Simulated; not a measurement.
Energy difference R1 + R2 → P1, each structure at its B3LYP-D3(BJ)/def2-TZVP stationary point, reached from a drawn start (curvature not checked).
R1: H2O (SMILES O), charge 0, multiplicity 1.
R2: H3NO3S (SMILES [NH3+]S(=O)(=O)[O-]), charge 0, multiplicity 1.
P1, H5NO4S (SMILES O.[NH3+]S(=O)(=O)[O-]) (charge 0, multiplicity 1):
```tsv
atom	x (Å)	y (Å)	z (Å)
S	0.7724	-0.2295	-1.1640
O	2.1844	-0.1719	-1.3941
O	0.0164	0.9865	-1.3567
O	0.0844	-1.4690	-1.3813
N	0.7651	-0.2439	0.7924
H	1.3815	0.4883	1.1334
H	1.0863	-1.1521	1.1135
H	-0.2147	-0.0583	1.0707
O	-1.8550	0.6934	0.7354
H	-1.5631	0.9774	-0.1494
H	-2.6575	0.1791	0.6000
```

P less R. No zero-point or thermal terms. One arrangement of each flexible species, with no search for the lowest. No counterpoise correction.

Correlated levels freeze the cores.

Programs: an electronic-structure code. No computed number here is a measurement.

Total energies in hartree:

| structure | PBE/def2-TZVPPD | PBE0/def2-TZVPPD | CCSD(T)/aug-cc-pV(D+d)Z |
|---|---|---|---|
| R1 | -76.383563 | -76.383289 | -76.273845 |
| R2 | -680.111671 | -680.126403 | -679.302367 |
| P1 | -756.513278 | -756.529128 | -755.596989 |

Problem. Work out the reaction energy at each level in kcal/mol (1 hartree = 627.50947 kcal/mol), and say how far PBE/def2-TZVPPD lies from CCSD(T)/aug-cc-pV(D+d)Z.

Solution. 
- PBE/def2-TZVPPD: (-756.513278) − (-76.383563) − (-680.111671) = -0.018044 hartree = -11.32 kcal/mol
- PBE0/def2-TZVPPD: (-756.529128) − (-76.383289) − (-680.126403) = -0.019436 hartree = -12.20 kcal/mol
- CCSD(T)/aug-cc-pV(D+d)Z: (-755.596989) − (-76.273845) − (-679.302367) = -0.020777 hartree = -13.04 kcal/mol
PBE/def2-TZVPPD less CCSD(T)/aug-cc-pV(D+d)Z: 1.72 kcal/mol. CCSD(T)/aug-cc-pV(D+d)Z is the level counted from, the highest shown, and no exact or measured value.
